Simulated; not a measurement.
`[NH2][Zn][CH]1[CH2][SbH]1` + CH₄ → `C[CH]1[CH2][SbH]1` + `[NH2][ZnH]`  (formal exchange of groups at a C–Zn bond)

Isolated molecules relaxed with PBE0-D4/def2-TZVP; ΔE leaves out vibrations. CBS: MP2 limit from def2 TZ/QZ plus the TZ coupled-cluster correction, frozen cores. This one scheme is used for every species. Functionals use def2-TZVPP. B3LYP here is the variant with VWN-RPA as its local correlation; programs differ in this. def2 core potentials past Kr. For Sb outer-core shells are correlated without core-valence functions, which leaves a few kJ/mol of doubt a bond. Scalar relativity is left out up to krypton. Each species was taken in one conformer, which may not be the lowest.

```tsv
level	ΔE (kJ/mol)
B97M-V	38.5
B3LYP	43.0
BHLYP	40.8
HF/CBS(def2)	37.6
```

What does CCSD(T)/CBS give? (Estimate.)

The calculation gave: +52.4 kJ/mol. The listed levels differ from it by -13.9, -9.4, -11.6, -14.8 kJ/mol.

Largest T1 diagnostic among the species: 0.016.

Leaving LDA and LC-ωPBE aside and taking each functional with its dispersion term where it has one, the values, not all of them listed here, spread over 10.5 kJ/mol, from B97M-V to r2SCAN-D4. LDA lies −5.5 kJ/mol from PBE without D4. In def2-TZVPP, CCSD(T) changes the Hartree–Fock value by +11.1 kJ/mol (the triples alone add +3.4 kJ/mol) and MP2 by +15.9 kJ/mol.

Wall-clock times of runs on species here: PBE0-D4/def2-TZVP vibrational analysis (4 runs), 1.7 s to 2.5 min each. They ran on 2 to 4 threads of AMD EPYC 7R13 (where recorded), plus one NVIDIA H100 GPU for one of the runs. Some shared hosts and GPUs; development build.
